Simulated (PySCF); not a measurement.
Q: What does the GFN2-xTB structure of `C#C/C=C\CCO` look like in three dimensions?

A: 
```xyz
15
C6H8O angstrom
C      2.6184   -0.1158    0.9282
C      1.9065    0.4754    0.1621
C      1.0741    1.1918   -0.7242
C     -0.0264    0.6879   -1.2839
C     -0.5573   -0.6835   -1.0183
C     -1.7155   -0.6209   -0.0078
O     -1.2810   -0.3161    1.2926
H      3.2415   -0.6362    1.5925
H      1.3919    2.2047   -0.9393
H     -0.6179    1.3089   -1.9433
H     -0.9275   -1.1252   -1.9453
H      0.2279   -1.3196   -0.6057
H     -2.2039   -1.5955    0.0649
H     -2.4591    0.1174   -0.3475
H     -0.6761    0.4347    1.2474
```

Any rigid rotation of these coordinates is as good. Atoms count from 1 in this order. The C–C distances run from 1.201 Å (C1≡C2, drawn triple) to 1.538 Å (C5–C6, drawn single), a spread of 0.337 Å. Of the pairs four or more bonds apart, C2···H12 is among the closest relative to their van der Waals radii: 2.57 Å, 89 % of the sum of Bondi's values.

Bonds between heavy atoms (Å): C1≡C2 1.201, C2–C3 1.411, C3=C4 1.334, C4–C5 1.494, C5–C6 1.538, C6–O7 1.404.

Computed geometry: GFN2-xTB, gas phase.

Point group: C1 (no symmetry element, even within 0.4 Å). No frequency check. The numbers are those of one conformer (C3–C4–C5–C6 100°, C4–C5–C6–O7 -71°, C5–C6–O7–H 47°).

Cost: the TDDFT wB97X-D/def2-SVPD run behind this (15 atoms in its input) took 27 s of wall time on one thread (processor not recorded).
